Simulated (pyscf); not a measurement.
F–N•–F (SMILES F[N]F) + F–Si:–F (SMILES F[Si]F) [singlet] → F–Si•(F)–F (SMILES F[Si](F)F) + :N–F (SMILES [N]F) [triplet], an atom transfer (doublet surface; F–N broken, F–Si formed). Structures and frequencies: ωB97X-D3(BJ)/def2-SVP in PySCF. Energies in kJ/mol from the separated reactants.

Small-basis levels: PySCF, no dispersion term, spherical d functions. Open shells are spin-unrestricted. 

**Question.** Quick B3LYP/6-31G* single points give ΔE‡ = 27.2 kJ/mol and ΔE = -134.7 kJ/mol. What does ωB97M-D3(BJ)/def2-TZVP give, and how far is the quick result from it?

**Answer.** ωB97M-D3(BJ)/def2-TZVP gives ΔE‡ = 74.6 kJ/mol and ΔE = -135.6 kJ/mol. B3LYP/6-31G* lies 47.4 kJ/mol under it in the barrier and 0.9 kJ/mol over it in the reaction energy, so on this step it does not hold to within 12.6 kJ/mol. ωB97M-D3(BJ)/def2-TZVP has limits of its own. The same reactants can also combine to F–N(F)–Si•(F)–F (reaction energy -41.8 kJ/mol at ωB97M-D3(BJ)/def2-TZVP); no saddle was found for that path, so its barrier is not given. This is the saddle that the search found; another between the same sides may lie lower. The angle at the transferred F is 130°. An unrestricted DFT solution here is markedly spin-contaminated.
